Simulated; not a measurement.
Reaction (ligand exchange at a Zn–S bond): `C[S][Zn][S]C` + H–F → `C[S][Zn][F]` + CH₃SH

Computed with an electronic-structure code on PBE0-D4/def2-TZVP structures; ΔE is electronic, products minus reactants. CCSD(T)/CBS adds triple-zeta CCSD(T) − MP2 to the extrapolated MP2 energy (def2 sets, frozen cores). This one scheme is used for every species. DFT in def2-TZVPP. B3LYP here is the variant with VWN-RPA as its local correlation; programs differ in this. Scalar relativity is left out up to krypton. Each species was taken in one conformer, which may not be the lowest.

```tsv
level	ΔE (kJ/mol)	difference from CCSD(T)/CBS
PBE-D4	15.5	1.1
B97M-V	3.5	-10.9
B3LYP-D4	9.3	-5.1
PBE	10.7	-3.7
revPBE	8.2	-6.2
CAM-B3LYP	-2.1	-16.5
LC-ωPBE	3.1	-11.3
MP2/def2-TZVPP	18.9	4.5
SCS-MP2/def2-TZVPP	9.4	-5.0
CCSD/def2-TZVPP	8.7	-5.7
CCSD(T)/CBS	14.4	0
```

Largest T1 diagnostic among the species: 0.015.

From BLYP to BHLYP (50 % exact exchange), in def2-TZVPP and without D4, ΔE moves by +5.8 kJ/mol. At CCSD(T), def2-SVP lies −14.1 kJ/mol from the extrapolated value and def2-TZVPP −2.1 kJ/mol. Leaving LDA and LC-ωPBE aside and taking each functional with its dispersion term where it has one, the values, not all of them listed here, spread over 17.0 kJ/mol, from CAM-B3LYP-D4 to HSE06-D4. LDA lies +8.4 kJ/mol from PBE without D4.

Wall times of runs on species here (2 to 11 atoms): CCSD(T)/def2-SVP single point (2 runs), 0.15 to 0.2 s each on 2 to 4 threads; PBE0-D4/def2-TZVP vibrational analysis (4 runs), 1.2 to 90 s each on 2 to 4 threads, plus one NVIDIA H100 GPU for one of the runs. They ran on various AMD EPYC, Arm Neoverse and Intel Xeon processors (where recorded). Some hosts and some GPUs were shared with other jobs. The program was a development build.
